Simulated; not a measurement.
Reaction (ligand exchange at the Hf–O bond): `C[O][Hf]([NH2])([OH])[OH]` + `O[SiH3]` → `C[O][Hf]([NH2])([OH])[O][SiH3]` + H₂O

Computed with an electronic-structure code on PBE0-D4/def2-TZVP structures; ΔE is electronic, products minus reactants. CBS: MP2 limit from def2 TZ/QZ plus the TZ coupled-cluster correction, frozen cores. This one scheme is used for every species. Elements past krypton have def2 core potentials. For Hf outer-core shells are correlated without core-valence functions, which leaves a few kJ/mol of doubt a bond. One conformer a species, not always the lowest.

| species | SCS-MP2/def2-TZVPP energy (Eh) |
| --- | --- |
| `C[O][Hf]([NH2])([OH])[OH]` | -370.25231 |
| `O[SiH3]` | -366.59311 |
| `C[O][Hf]([NH2])([OH])[O][SiH3]` | -660.53892 |
| H₂O | -76.32077 |

**Question.** Work out ΔE.

**Answer.** ΔE = (-660.53892) + (-76.32077) − (-370.25231) − (-366.59311) = -0.01427 Eh = -37.5 kJ/mol. CCSD(T)/CBS gives -37.1 kJ/mol.

Largest T1 diagnostic among the species: 0.015.

From BLYP to BHLYP (50 % exact exchange), in def2-TZVPP and without D4, ΔE moves by −5.1 kJ/mol. The D4 term adds −4.9 kJ/mol with B3LYP and −3.2 kJ/mol with PBE0; it sums over pairs of atoms, weighted by their polarisabilities, and B3LYP, whose exchange is more repulsive, gets the larger term. Leaving LDA and LC-ωPBE aside and taking each functional with its dispersion term where it has one, the values, not all of them listed here, spread over 7.2 kJ/mol, from BHLYP-D4 to PBE-D4.

B3LYP here is the variant with VWN-RPA as its local correlation; programs differ in this.

Wall-clock times of runs on species here (3 to 16 atoms): PBE0-D4/def2-TZVPP single point (4 runs), 0.2 to 2.9 s each on 2 threads, plus one NVIDIA H100 GPU for 2 of the runs; PBE0-D4/def2-TZVP vibrational analysis (4 runs), 0.8 s to 2.5 min each on 2 threads, plus one NVIDIA H100 GPU for 2 of the runs. The processor was AMD EPYC 7R13 (where recorded). Some hosts and some GPUs were shared, and the program was a development build.
